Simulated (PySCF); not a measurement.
Spinor energies of Cm⁶¹⁺ (curium, charge +61)

Start: [Ar] 3d10 4s2 4p5; 4p1/2 filled at m_j = -1/2, +1/2; 4p3/2 filled at m_j = -1/2, +1/2, +3/2. Calculated with PySCF 2.14 in an even-tempered Gaussian basis (16 s from 11 bohr⁻², ratio 2.8; 14 p from 14 bohr⁻², ratio 2.8; 8 d from 25 bohr⁻², ratio 2.8; 4 f from 62 bohr⁻², ratio 3): generalised Hartree-Fock with the X2C-1e Hamiltonian and a Gaussian nucleus; one run each with spin-orbit coupling (SO) switched off, then screened by Boettger's factors.

```json
{"spinor shell": "1s1/2", "electrons": "2", "ε, spin-free (eV)": "-132770.2", "ε, screened SO (eV)": "-132661.2", "weight of nominal j (screened SO)": "1.000", "rms radius, screened SO (bohr)": "0.0143"}
{"spinor shell": "2s1/2", "electrons": "2", "ε, spin-free (eV)": "-28378.3", "ε, screened SO (eV)": "-28341.3", "weight of nominal j (screened SO)": "1.000", "rms radius, screened SO (bohr)": "0.0579"}
{"spinor shell": "2p1/2", "electrons": "2", "ε, spin-free (eV)": "-23952.7", "ε, screened SO (eV)": "-27483.7", "weight of nominal j (screened SO)": "1.000", "rms radius, screened SO (bohr)": "0.0483"}
{"spinor shell": "3s1/2", "electrons": "2", "ε, spin-free (eV)": "-9903.2", "ε, screened SO (eV)": "-9889.1", "weight of nominal j (screened SO)": "1.000", "rms radius, screened SO (bohr)": "0.147"}
{"spinor shell": "3p1/2", "electrons": "2", "ε, spin-free (eV)": "-8657.5", "ε, screened SO (eV)": "-9513.5", "weight of nominal j (screened SO)": "1.000", "rms radius, screened SO (bohr)": "0.138"}
{"spinor shell": "3p3/2", "electrons": "4", "ε, spin-free (eV)": "-8657.5", "ε, screened SO (eV)": "-8348.3", "weight of nominal j (screened SO)": "1.000", "rms radius, screened SO (bohr)": "0.157"}
{"spinor shell": "3d3/2", "electrons": "4", "ε, spin-free (eV)": "-7651.6", "ε, screened SO (eV)": "-7784.3", "weight of nominal j (screened SO)": "1.000", "rms radius, screened SO (bohr)": "0.135"}
{"spinor shell": "3d5/2", "electrons": "6", "ε, spin-free (eV)": "-7651.6", "ε, screened SO (eV)": "-7551.6", "weight of nominal j (screened SO)": "1.000", "rms radius, screened SO (bohr)": "0.140"}
{"spinor shell": "4s1/2", "electrons": "2", "ε, spin-free (eV)": "-4697.7", "ε, screened SO (eV)": "-4692.9", "weight of nominal j (screened SO)": "1.000", "rms radius, screened SO (bohr)": "0.306"}
{"spinor shell": "4p1/2", "electrons": "2", "ε, spin-free (eV)": "-4251.6", "ε, screened SO (eV)": "-4533.6", "weight of nominal j (screened SO)": "1.000", "rms radius, screened SO (bohr)": "0.297"}
{"spinor shell": "4p3/2", "electrons": "3", "ε, spin-free (eV)": "-4251.6", "ε, screened SO (eV)": "-4148.4", "weight of nominal j (screened SO)": "1.000", "rms radius, screened SO (bohr)": "0.321"}
```

**Question.** Where does 2p3/2 lie, and what is the 2p spin-orbit splitting (screened SO)?

**Answer.** At -22733.4 eV, 4750.3 eV above 2p1/2.

| quantity | spin-free | screened SO |
| --- | --- | --- |
| E (hartree) | -28086.69565 | -28205.25277 |
| M_J | 3/2 | 3/2 |
| ⟨J²⟩ | 3.750 | 3.750 |
| ⟨L²⟩ | 2.000 | 2.227 |
| ⟨S²⟩ | 0.750 | 0.977 |

Each row is a mean over spinors that exchange with the open shell spreads, by up to 17.787 eV (4s1/2).

Breit and QED terms are absent; they matter most for the inner s and p1/2 levels.

Densities and radii are taken from the X2C orbitals without a picture-change correction, which distorts them close to the nucleus.

Without spin-orbit coupling the j labels of p, d and f shells carry no meaning; the spin-free column gives the mean over the occupied spinors of each nl shell.
